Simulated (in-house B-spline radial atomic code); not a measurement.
**Solving the quasi-particle equation for 6s up of the astatine ion At⁶⁺**

Configuration [Xe] 4f14 5d10 6s1, highest spin, start LDA VWN5; correlation leaves out the 5 deepest shells. Computed with an all-electron radial atomic-structure program (B-spline basis): all electrons, scalar-relativistic (spin-free one-electron X2C), finite nucleus, each spin shell either full or empty, empty states to l = 9 with an (l + 1/2)⁻⁴ tail; G0W0 by contour deformation at full frequency.

At the mean-field level ε = -82.366 eV the matrix elements are Σx = -23.501 eV, v_xc = -20.236 eV and Σc(ε) = -2.625 eV, and the slope of the correlation self-energy is dΣc/dω = -0.0309. The quasi-particle energy solves E = ε + Σx − v_xc + Σc(E).

Task: What does the linearised equation give?

Result: Z = 1/(1 − dΣc/dω) = 1/1.0309 = 0.9700. The first-order shift is Σx − v_xc + Σc(ε) = -23.501 − (-20.236) + (-2.625) = -5.890 eV, so E ≈ ε + Z × shift = -82.366 + 0.9700 × (-5.890) = -88.079 eV.

Task: How does that compare with the full solution and with static screening?

Result: Solving the equation at full frequency dependence gives E = -88.086 eV, where Σc = -2.455 eV and the weight is 0.972; the linearised value is off by 6 meV. Leaving Z out would give -88.256 eV. Static COHSEX puts -4.410 eV in place of Σc and gives -90.041 eV, 1.96 eV deeper.

The run behind this took 8.3 s of wall time on one thread of Arm Neoverse V1. The host was shared, so the time is rough.
